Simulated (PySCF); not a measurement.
A GIAO shielding run with PySCF (density fitting, non-relativistic, gas phase) on SMILES O=[N+]([O-])C1CCCC1, C₅H₉NO₂:

```
$ OMP_NUM_THREADS=1 python probes_run.py task.json out

{"job": {"kind": "nmr", "xc": "PBE0", "basis": "cc-pVDZ", "pop": true}, "charge": 0, "multiplicity": 1}
O      1.584779     1.190836    -1.342047
N      1.955702     0.605622    -0.349514
O      3.100234     0.309890    -0.099289
C      0.911634     0.137398     0.633794
C      0.294833    -1.160768     0.082141
C     -0.973135    -0.701733    -0.629623
C     -1.506424     0.376726     0.308735
C     -0.248864     1.134526     0.759518
H      1.481593    -0.024337     1.555167
H      0.037733    -1.801276     0.941233
H      1.001503    -1.727002    -0.542195
H     -0.712370    -0.260145    -1.604670
H     -1.684388    -1.521649    -0.808848
H     -2.249110     1.037457    -0.161621
H     -1.997283    -0.096845     1.175715
H     -0.327135     1.529404     1.782238
H     -0.053665     1.982145     0.088204
```

Hardware: 1 thread of an Intel Xeon Platinum 8488C, shared host. The job also computes population analyses, field gradients, ring-centre shieldings.

(1) How large is the calculation?

(2) How long does it take, and how much memory does it need?

(3) And these other runs on the same molecule and hardware: GIAO shielding at PBE0/aug-cc-pVDZ; GIAO shielding at PBE0/def2-SVP; GIAO shielding at PBE0/def2-TZVP; GIAO shielding at PBE0/pcSseg-0?

Answers

(1) 62 electrons, 157 basis functions and 835 auxiliary functions.

(2) 22 s of wall time, with 14 SCF cycles and 5 response iterations; peak memory 0.92 GiB. Times on a shared host scatter by some tens of per cent.

(3) PBE0/aug-cc-pVDZ: 265 functions, 52 s; PBE0/def2-SVP: 157 functions, 21 s; PBE0/def2-TZVP: 302 functions, 63 s; PBE0/pcSseg-0: 90 functions, 10 s.
